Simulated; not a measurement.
A set of 12 reactions (ligand exchange), with CCSD(T)/CBS values in kJ/mol:

```json
{"reaction": "`N[SiH2]N[SiH2]N` + H₂S → `N[SiH2]S` + `N[SiH2]N`", "ΔE": "9.3"}
{"reaction": "`[SiH3][SiH2][S][InH2]` + HI → `[InH2][I]` + `[SiH3][SiH2]S`", "ΔE": "-46.2"}
{"reaction": "`[OH][Al]([Cl])[CH2][SiH3]` + H–F → `[OH][Al]([F])[CH2][SiH3]` + HCl", "ΔE": "-18.3"}
{"reaction": "`C[SiH2]S[SiH2]Cl` + `B[SeH]` → `B[Se][SiH2]C` + `S[SiH2]Cl`", "ΔE": "6.8"}
{"reaction": "`[CH3][Zn][CH2][InH2]` + `[SiH3]N[SiH3]` → `[CH3][Zn][N]([SiH3])[SiH3]` + `[CH3][InH2]`", "ΔE": "-47.2"}
{"reaction": "`C[BH][Sb]([F])[F]` + `[NH2][AlH2]` → `CB[NH][AlH2]` + `[F][SbH][F]`", "ΔE": "-120.1"}
{"reaction": "`O[Si](O)(F)S` + `N[SiH2]F` → `O[Si](O)(F)N[SiH2]F` + H₂S", "ΔE": "-22.0"}
{"reaction": "`O[SiH](S)I` + CH₃OH → `CO[SiH](O)S` + HI", "ΔE": "-20.4"}
{"reaction": "`N[SiH2]N[SiH2]N` + `BO` → `BO[SiH2]N` + `N[SiH2]N`", "ΔE": "-31.6"}
{"reaction": "`[SiH3][SnH]([Cl])[I]` + `CNC` → `CN(C)[SiH3]` + `[Cl][SnH2][I]`", "ΔE": "-2.6"}
{"reaction": "`[SiH3][SnH]([Cl])[I]` + H–F → `[F][SnH]([SiH3])[Cl]` + HI", "ΔE": "66.4"}
{"reaction": "`C[S][GeH]([F])[Cl]` + `N=C=O` → `O=C=[N][GeH]([F])[Cl]` + CH₃SH", "ΔE": "1.8"}
```

Computed with an electronic-structure code on PBE0-D4/def2-TZVP structures; ΔE is electronic, products minus reactants. CBS: MP2 limit from def2 TZ/QZ plus the TZ coupled-cluster correction, frozen cores. This one scheme is used for every species. Functionals use def2-TZVPP. B3LYP here is the variant with VWN-RPA as its local correlation; programs differ in this. Elements past krypton have def2 core potentials. For Ge, I, In, Sb, Se, Sn outer-core shells are correlated without core-valence functions, which leaves a few kJ/mol of doubt a bond. Scalar relativity is left out up to krypton. Each species was taken in one conformer, which may not be the lowest. Close contacts that the SMILES don't draw, and that count in the energies: H···Al 1.95 Å in `CB[NH][AlH2]`.

(1) Give the mean, mean absolute and largest difference (level minus CCSD(T)/CBS, kJ/mol) for: PBE-D4, r2SCAN-D4, B3LYP-D4, ωB97X-V, ωB97M-V, HF/def2-TZVPP, MP2/def2-TZVPP, SCS-MP2/def2-TZVPP, CCSD(T)/def2-TZVPP, MP2/def2-QZVPP, SCS-MP2/def2-QZVPP, HF/CBS(def2), MP2/CBS(def2), CCSD/CBS(def2). (An estimate is asked.)

The largest T1 diagnostic in the set is 0.018, for `N=C=O` (customary mark 0.02).

CCSD(T)/CBS is a level of theory with its own doubt, and the functionals carry their triple-zeta basis error, so these figures describe this set and don't rank the functionals.

## Answers

(1) Computed: 
```
             level   mean  mean absolute  largest
            PBE-D4    3.2            7.2     13.8
         r2SCAN-D4   -1.8            4.2    -15.4
          B3LYP-D4   -1.6            3.1    -13.3
           ωB97X-V   -3.1            3.9    -18.8
           ωB97M-V   -2.4            3.2    -13.8
     HF/def2-TZVPP   -9.7           10.9    -23.3
    MP2/def2-TZVPP   -0.5            2.3     -6.7
SCS-MP2/def2-TZVPP   -3.6            4.4     -9.6
CCSD(T)/def2-TZVPP   -2.9            4.7    -10.6
    MP2/def2-QZVPP    0.8            2.3      8.9
SCS-MP2/def2-QZVPP   -2.3            2.6     -7.0
      HF/CBS(def2)  -10.9           12.0    -24.5
     MP2/CBS(def2)    2.4            3.4     14.2
    CCSD/CBS(def2)   -1.3            1.7     -4.2
```

Wall times of runs on species here (2 to 14 atoms): PBE-D4/def2-TZVPP single point (41 runs), 0.2 to 7 s each on 2 to 4 threads, plus one NVIDIA H100 GPU for 2 of the runs; r2SCAN-D4/def2-TZVPP single point (41 runs), 0.45 to 12 s each on 2 to 4 threads, plus one NVIDIA H100 GPU for 2 of the runs; B97M-V/def2-TZVPP single point (37 runs), 0.45 to 15 s each on 2 to 4 threads, plus one NVIDIA H100 GPU for one of the runs; CCSD(T)/def2-QZVPP single point (13 runs), 0.75 s to 3.2 min each on 2 to 4 threads, plus one NVIDIA H100 GPU for 3 of the runs; PBE0-D4/def2-TZVP relaxation (41 runs), 0.6 s to 2.4 min each on 2 to 4 threads, plus one NVIDIA H100 GPU for 2 of the runs; PBE0-D4/def2-TZVP vibrational analysis (37 runs), 1.2 s to 4.3 min each on 2 to 4 threads, plus one NVIDIA H100 GPU for one of the runs. They ran on various AMD EPYC, Arm Neoverse and Intel Xeon processors (where recorded). Some hosts and some GPUs were shared, and the program was a development build.
